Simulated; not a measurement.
Reactions of `C=C(F)[SiH2][SeH]`.

Calculated with an electronic-structure code (gas phase, PBE0-D4/def2-TZVP geometries, no zero-point term in ΔE). CBS: MP2 limit from def2 TZ/QZ plus the TZ coupled-cluster correction, frozen cores. This one scheme is used for every species, atoms too. Open shells (•) are unrestricted, without spin–orbit coupling. Spin–orbit coupling would lower the free atoms: a little for C, F, Si; clearly for Se. def2 core potentials past Kr. Bonds to In, Se are less sure, by a few kJ/mol each and by 10 to 20 or more in all where they break to atoms, as the def2 sets lack core-valence functions. Scalar relativity is left out up to krypton. One conformer a species, not always the lowest. Close contacts that the SMILES don't draw, and that count in the energies: S···B 2.15 Å in `CBCS`.

```tsv
reaction	MP2/CBS(def2) (eV)	CCSD(T)/CBS(def2) (eV)
`C=C(F)[SiH2][SeH]` + `CBCS` → `SC[SiH2][SeH]` + `C=C(F)BC`	0.03	-0.02
`C=C(F)[SiH2][SeH]` → `C=C(F)[SeH]` + `[SiH2]`	3.75	3.53
`C=C(F)[SiH2][SeH]` → 2 C• + F• + 5 H• + Se• + Si•	37.38	36.81
`C=C(F)[SiH2][SeH]` + `N[SiH3]` → `[SiH3]N[SiH2][SeH]` + `C=CF`	-0.75	-0.73
`C=C(F)[SiH2][SeH]` + `FC1O[SiH2]1` → `FC1([SeH])O[SiH2]1` + `C=C(F)[SiH3]`	1.12	1.09
`C=C(F)[SiH2][SeH]` + H₂Se → `[SeH][SiH2][SeH]` + `C=CF`	-0.78	-0.72
`C=C(F)[SiH2][SeH]` + `FCOC(F)(F)F` → `FCO[SiH2][SeH]` + `C=C(F)C(F)(F)F`	-1.07	-1.03
`C=C(F)[SiH2][SeH]` + `[F][InH2]` → `[F][InH][SeH]` + `C=C(F)[SiH3]`	-0.55	-0.54
`C=C(F)[SiH2][SeH]` + `[AlH3]` → `C=C(F)[SiH2][AlH2]` + H₂Se	0.73	0.60
`C=C(F)[SiH2][SeH]` + H₂O → `O[SiH2][SeH]` + `C=CF`	-0.99	-0.98
```

Largest T1 diagnostic: 0.016, for `[F][InH2]`.

Wall-clock times of runs on species here (3 to 11 atoms): PBE0-D4/def2-TZVP relaxation (23 runs), 0.8 s to 2.4 min each; PBE0-D4/def2-TZVP vibrational analysis (18 runs), 0.8 s to 3.7 min each. They ran on 2 to 4 threads of various AMD EPYC, Arm Neoverse and Intel Xeon processors (where recorded). Some hosts were shared, so the times are rough. The program was a development build.
